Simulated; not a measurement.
N4+, configuration [He] 2s1 (the NIST ground configuration).

Method: scalar-relativistic Kohn-Sham, r2SCAN, spin-polarised, spherical densities, finite nucleus; open shells are filled with parallel spins first; meta-GGA in the generalised Kohn-Sham scheme; Fermi nuclear charge, rms radius 2.5582 fm; computed with a radial shooting solver on a logarithmic mesh with Libxc functionals.

Energy parts (hartree):
part                      energy
total                  -48.40454
kinetic                 48.41112
electron-nucleus      -103.19820
Hartree                 11.10603
exchange-correlation    -4.72348

Orbitals (lengths in bohr, moments of r in powers of bohr; r(max) is where P^2 peaks; r(90%) holds 90 % of the orbital's charge):
| orbital | occ. | eigenvalue (hartree) | r(90%) | r(max) | <r^2> |
|---|---|---|---|---|---|
| 1s up | 1 | -17.81641 | 0.407 | 0.1478 | 0.06976 |
| 1s down | 1 | -17.77369 | 0.407 | 0.1481 | 0.06984 |
| 2s up | 1 | -3.30972 | 1.60 | 0.8943 | 1.284 |

The highest occupied level is 2s up at -90.062 eV. The spin density at the nucleus is 8.955 e/bohr^3 (1s 0.473, 2s 8.481). For comparison, the ionisation energy in NIST's Atomic Spectra Database is 97.890 eV (measured). In exact Kohn-Sham theory the highest level is minus the ionisation energy, but local and semilocal functionals leave it too shallow, through self-interaction and a potential that decays too fast; potentials with the right tail come closer. Spin moment in Bohr magnetons: 1. The electron density at the nucleus is 210.8 e/bohr^3 (large components only).

Timing: the calculation behind this took 0.07 s on one thread (processor not recorded).
